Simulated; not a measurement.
Polarisability of neutral uranium, [Rn] 5f3 6d1 7s2, at imaginary frequency. All-electron calculation, scalar-relativistic Kohn-Sham, LDA (Slater exchange, VWN5 correlation), spin-polarised, spherical densities, finite nucleus; open shells are filled with parallel spins first (spin-orbit coupling, left out, can overturn this in heavy ions); Fermi nuclear charge, rms radius 5.8571 fm. Program: a radial shooting solver on a logarithmic mesh with Libxc functionals. Response by self-consistent Sternheimer equations with the Hartree and adiabatic LDA kernel, the relativistic mass of each level held fixed and spin-orbit coupling left out.

w (hartree)  alpha1(iw) (bohr^3)
0.00266                    145.6
0.0143                     143.7
0.0360                     134.5
0.0697                     114.1
0.118                      85.56
0.186                      57.72
0.280                      36.83
0.413                      23.26
0.605                      14.77
0.892                      9.289
1.35                       5.558
2.12                       3.030
3.59                       1.430
6.94                      0.5215
17.5                      0.1157

Static values: alpha1 = 145.7 bohr^3 (21.59 angstrom^3; uncoupled 294.3). Recommended static value: 129 bohr^3 (Schwerdtfeger and Nagle, 2023 table).

Run time: the calculation behind this took 4.5 s on one thread (processor not recorded).
